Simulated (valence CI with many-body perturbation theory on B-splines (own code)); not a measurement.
**Basis-set convergence for Ra LXVII**

Calculated by valence CI with perturbative core correlation (CI+MBPT): four valence electrons over a frozen Dirac-Fock core [Ar], a basis of 7 s, 7 p, 8 d, 6 f, 4 g, 1 h functions for each j, with the one-electron correlation potential Σ1, the two-electron term Σ2, the three-electron term Σ3, Breit, model QED; selected CI, second order for the rest, scaled by the run's own slope (own B-spline code, finite nucleus).

The last digits are not significant, and no measured levels were compared; by estimate large intervals hold to a few tenths of a per cent, small ones and those within an open d or f shell to about a per cent. The list stops below the first excitations out of the core. Only levels of the ground parity were solved; by the run's estimate the other parity begins above the list, which can be wrong where configurations are misplaced.

The reference run has the lowest level (3d3/2^4) J=0 and an ionisation energy of 7725.27 eV. Its largest variational space holds 14759 state functions.

Levels are named by their leading jj configuration (3d3/2^4 stands for four electrons in 3d with j = 3/2), which in mixed levels can hold well under half, so a name can repeat and another be missing.

Changed runs:
A. basis 6 s, 6 p, 5 d, 5 f, 1 g
B. basis 5 s, 5 p, 4 d, 4 f

Excitation energies of the reference run in cm⁻¹, and shifts in cm⁻¹:

```tsv
Level	Reference	A	B
(3d3/2^3 3d5/2) J=1	1242910	-245	-415
(3d3/2^3 3d5/2) J=4	1353680	+36	+329
(3d3/2^3 3d5/2) J=2	1402670	-22	+467
(3d3/2^3 3d5/2) J=3	1432600	+6.2	+535
Ionisation energy (eV)	7725.27	-0.08	-0.13
```

Run times: 3 timed runs behind this took 12 to 20 s of wall time each, on one thread of Arm Neoverse V2. The hosts were shared, so the times are rough.
